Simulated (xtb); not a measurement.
hydrogen cyanide (CHN), singlet, geometry from GFN2-xTB.

Here is a job for xtb.
```
$ xtb mol.xyz --gfn 1 --vipea --json

# file mol.xyz
3

C     -0.00000000    -0.00000000    -0.49321914
N      0.00000000     0.00000000     0.64442884
H     -0.00000000    -0.00000000    -1.55168705
```

Task: Predict the vertical electron affinity (with the method's empirical shift) from GFN1-xTB run with xtb.

Result: -3.44 eV

Task: What is the computed vertical ionisation energy (with the method's empirical shift) (GFN1-xTB)?

Result: 14.03 eV
